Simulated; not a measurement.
Minus the highest occupied eigenvalue as an estimate of the ionisation energy, U to U19+. The LB94 potential has the -1/r tail that LDA and GGA lack but no energy functional. Calculated with a radial shooting solver on a logarithmic mesh with Libxc functionals: scalar-relativistic Kohn-Sham, LB94 model potential, spin-polarised, spherical densities, finite nucleus; open shells are filled with parallel spins first (spin-orbit coupling, left out, can overturn this in heavy ions); Fermi nuclear charge, rms radius 5.8571 fm.

| species | configuration | HOMO | -e(HOMO) (eV) | <r> (bohr) | IE, NIST (eV) | kind |
|---|---|---|---|---|---|---|
| U | [Rn] 5f3 6d1 7s2 | 6d up | 6.160 | 2.99 | 6.194 | exp. |
| U+ | [Rn] 5f3 7s2 | 7s down | 13.507 | 3.57 | 11.6 | exp. |
| U2+ | [Rn] 5f4 | 5f up | 20.481 | 1.49 | 19.8 | exp. |
| U3+ | [Rn] 5f3 | 5f up | 33.529 | 1.38 | 37 | exp. |
| U4+ | [Rn] 5f2 | 5f up | 48.027 | 1.31 | 46 | theory |
| U5+ | [Rn] 5f1 | 5f up | 63.746 | 1.24 | 62 | semi-emp. |
| U6+ | [Rn] | 6p | 93.868 | 1.63 | 89 | theory |
| U7+ | [Hg] 6p5 | 6p down | 107.82 | 1.59 | 101 | theory |
| U8+ | [Hg] 6p4 | 6p down | 122.32 | 1.56 | 116 | theory |
| U9+ | [Hg] 6p3 | 6p up | 137.51 | 1.54 | 129 | theory |
| U10+ | [Hg] 6p2 | 6p up | 152.58 | 1.51 | 158 | theory |
| U11+ | [Hg] 6p1 | 6p up | 168.13 | 1.49 | 173 | theory |
| U12+ | [Hg] | 6s | 219.04 | 1.30 | 210 | theory |
| U13+ | [Xe] 4f14 5d10 6s1 | 6s up | 237.33 | 1.28 | 227 | theory |
| U14+ | [Xe] 4f14 5d10 | 5d | 328.58 | 0.846 | 323 | theory |
| U15+ | [Xe] 4f14 5d9 | 5d down | 354.87 | 0.835 | 348 | theory |
| U16+ | [Xe] 4f14 5d8 | 5d down | 381.67 | 0.825 | 375 | theory |
| U17+ | [Xe] 4f14 5d7 | 5d down | 408.99 | 0.815 | 402 | theory |
| U18+ | [Xe] 4f14 5d6 | 5d down | 436.88 | 0.805 | 431 | theory |
| U19+ | [Xe] 4f14 5d5 | 5d up | 467.44 | 0.799 | 458 | theory |

Reference values: NIST Atomic Spectra Database (exp. = measured, semi-emp. = semi-empirical, theory = theoretical value adopted there). Open shells are spherical and high-spin; term and fine-structure splittings are not resolved. Spin-orbit splitting is averaged out at the scalar-relativistic level.

Time and hardware: 20 timed runs behind this needed 0.27 to 3.7 s of wall time each (median 0.33 s), on one thread (processor not recorded).
